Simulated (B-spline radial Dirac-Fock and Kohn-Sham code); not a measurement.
# Binding energies of Am⁹³⁺

System: Am⁹³⁺ in the configuration 1s2; nuclear rms radius 5.9048 fm (A = 243).

The computed values come from a B-spline atomic structure program: multi-electron Dirac-Fock with separately optimised hole states, Breit and Lamb-shift corrections added in first order. Electron correlation is not included. Energies are counted from the vacuum level.

All terms are in eV, carry their sign (relaxation lowers the binding energy) and add up to the binding energy; ⟨r⟩ is the mean radius of the orbital in the initial state.

```csv
subshell,−ε (Koopmans),relaxation,Breit,self-energy,vacuum polarisation,binding energy,⟨r⟩ (bohr)
1s,140425.7,-2.61,-367.95,-398.45,104.09,139760.7,0.013
```

For the deepest level, K (1s), the Breit terms make up -0.263 % of the binding energy, QED -0.211 % and orbital relaxation -0.002 %.

Going to the tabulated ground configuration of the next ion removes an electron from K (1s), computed at 139760.7 eV. NIST lists 139769.5 ± 0.7 eV as the ionisation energy of this species (theoretical), +8.77 eV from the computed value.
